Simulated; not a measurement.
A barrier at the coupled-cluster level

Start structure (C2H8SZn, singlet), relaxed at PBE0-D4/def2-TZVP:

Zn1  (0.259, -0.429, 0.476)
C2  (1.160, 1.000, 1.454)
C3  (-0.481, -2.025, -0.371)
H4  (-0.409, 2.320, -1.394)
S5  (-1.424, 1.474, -1.162)
H6  (1.763, 1.616, 0.781)
H7  (0.433, 1.658, 1.940)
H8  (1.826, 0.612, 2.229)
H9  (-1.571, -2.041, -0.283)
H10  (-0.236, -2.052, -1.437)
H11  (-0.098, -2.945, 0.079)
H12  (-1.223, 0.812, -2.312)
(Å)

The step: C₂H₆Zn ([CH3][Zn][CH3]) + H₂S → CH₄SZn ([CH3][Zn][SH]) + CH₄; bonds formed: Zn1–S5, C2–H4; bonds broken: Zn1–C2, H4–S5. Program: an electronic-structure code. Basis: def2-TZVPP and def2-QZVPP. Cores are frozen in the correlated methods. The 3s and 3p shells of Cu and Zn are frozen; filled d shells are correlated. Extrapolation: Hartree–Fock as exp(−7.88 √X), correlation as X^−2.97. Energies below are by CCSD(T) at an estimated basis limit (MP2 extrapolated from triple and quadruple zeta, plus CCSD(T) − MP2 in triple zeta).

Question: What are the electronic barrier and the energy of the step, from the start structure to the end structure? (An estimate is asked for; the value comes from the calculation.)

Answer: Computed: Barrier 22.28 kcal/mol; step energy -27.90 kcal/mol (downhill); reverse barrier, their difference, 50.18 kcal/mol. Barrier and step energy count from the start structure, the reverse barrier from the end structure.

The saddle point: One imaginary mode of 1146i cm⁻¹.
```tsv
pair	start (Å)	saddle (Å)	end (Å)
Zn1–S5	3.02	2.52	2.18
C2–H4	3.51	1.54	1.09
Zn1–C2	1.95	2.11	3.49
H4–S5	1.34	1.62	3.49
```

Zero-point energy (harmonic, PBE0-D4): ZPE is 54.64 kcal/mol at the start and 53.42 kcal/mol at the saddle, so the barrier goes from 22.28 to 21.06 kcal/mol.

No T1 diagnostic of these runs exceeds 0.013.

Exchanges of this kind with a chalcogen hydride build sulfide and selenide films.

Labels in which every atom is bracketed show which atoms are joined, not bond orders.

For scale, one of the runs: CCSD(T)/def2-TZVPP, 280 basis functions, launched by `dft run in.yaml --threads 8 --pin off --events-out ev --progress --plain --max-ram 19148MiB`. Hardware: 8 CPU threads of an Arm Neoverse V2, shared host. Wall time 2.4 min; peak host memory 7.7 GiB.
